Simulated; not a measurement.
The numbers below are computed, except where a source is named.
H0.5+, configuration 1s(up 0.5, down 0) (fractional occupations, a model configuration).

Code: a radial shooting solver on a logarithmic mesh with Libxc functionals. Model: non-relativistic Kohn-Sham, PBE, spin-polarised, spherical densities, point nucleus.

Energy parts (eV):
total: -8.251
kinetic: 8.202
electron-nucleus: -14.938
Hartree: 2.340
exchange-correlation: -3.854

Orbitals (lengths in bohr, moments of r in powers of bohr; r(max) is where P^2 peaks):
orbital  occ.  eigenvalue (eV)  <1/r>  <r^2>  r(max)  <r^4>
1s up     0.5         -13.8965  1.098  2.483  0.9077  15.56

The highest occupied level is 1s up at -13.896 eV. Spin moment in Bohr magnetons: 0.5. Summed over all electrons, <r^2> = 1.242 bohr^2, which gives a Langevin (diamagnetic) susceptibility term of -0.983 x 10^-6 cm^3/mol. The spin density at the nucleus is 0.2030 e/bohr^3 (1s 0.2030), a Fermi contact field of 10.6 T. The electron density at the nucleus is 0.203 e/bohr^3.

Run time: the run behind this took 0.03 s (wall time) on one thread (processor not recorded).
